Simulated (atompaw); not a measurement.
Pt PAW (atompaw): all-electron and pseudo phase curves

atompaw 4.2.0.5 input, output lines left out:

```
Pt 78
LDA-PW scalarrelativistic loggrid 2001 logderivrange -8 5 326
6 6 5 4 0 0
6 0 1
6 1 0
5 2 9.5
4 3 13.5
0 0 0
c
c
c
c
c
v
c
c
c
c
v
c
c
v
v
3
3.00 2.55 2.60 1.85
y
1.7
n
y
0.7
n
y
-0.1
n
y
-4.95
n
custom rrkj vanderbiltortho sinc
4 1 troulliermartins
2.00
2.00
3.00
3.00
1.90
3.00
0.55
0.55
```

The phase is arctan(r·u′/u) with u = r·R(r), unwrapped; energies in Ry, scanned from -8 to 5 Ry. A pole is an energy at which the radial function vanishes at the test radius. The pseudo phase is shifted by a multiple of π to meet the all-electron one at the reference energy, and phase errors are pseudo minus all-electron; the curves can meet again beyond the range given. Levels narrower than the energy grid can be missing from the lists of poles. Where the grid stepped over a known ghost or core level, its pole and its step of π were put in at the level’s energy.

For each channel, where are the poles, and over which energies does the pseudopotential scatter like the atom?

```tsv
channel	radius (bohr)	reference energy (Ry)	poles, all-electron	poles, pseudo	unbroken range about the reference energy with phases within 0.05 rad	phase error 1 Ry above the reference energy (rad)
s	3.01	-0.44	-7.65, 0.62	-2.31, 0.62	above -2.3	+0.000
p	3.01	-0.07	-4.20, 1.90	1.89, 3.80	-4.2 to 3.0	-0.000
d	3.01	-0.50	-0.33, 4.14	-0.33, 0.13	below 0.1	-3.113
f	3.01	-5.58	2.92	3.18	below 1.2	+0.000
```

A Bessel basis up to 400 Ry misses an occupied level by 0.04 Ry, so cutoffs were not judged. Note: ghost state, extra bound levels that the all-electron valence spectrum of the same l lacks: s at -31.4 eV (other channels not judged).

Phases in the f channel:

| E (Ry) | all-electron | pseudo |
| --- | --- | --- |
| -8.00 | 1.459 | 1.459 |
| -7.52 | 1.456 | 1.456 |
| -7.04 | 1.452 | 1.452 |
| -6.56 | 1.449 | 1.449 |
| -6.08 | 1.445 | 1.445 |
| -5.60 | 1.440 | 1.440 |
| -5.12 | 1.435 | 1.435 |
| -4.64 | 1.429 | 1.429 |
| -4.16 | 1.423 | 1.423 |
| -3.68 | 1.415 | 1.415 |
| -3.20 | 1.406 | 1.406 |
| -2.72 | 1.396 | 1.396 |
| -2.24 | 1.383 | 1.383 |
| -1.76 | 1.367 | 1.367 |
| -1.28 | 1.347 | 1.347 |
| -0.80 | 1.319 | 1.319 |
| -0.32 | 1.278 | 1.279 |
| 0.16 | 1.212 | 1.214 |
| 0.64 | 1.083 | 1.089 |
| 1.12 | 0.720 | 0.756 |
| 1.60 | -0.519 | -0.373 |
| 2.08 | -1.264 | -1.195 |
| 2.56 | -1.482 | -1.435 |
| 3.04 | -1.594 | -1.547 |
| 3.52 | -1.687 | -1.623 |
| 4.00 | -1.808 | -1.696 |
| 4.48 | -2.089 | -1.792 |
| 4.96 | -3.382 | -1.988 |

Cost: the atompaw run behind this took 18 s of wall time on one thread (processor not recorded).
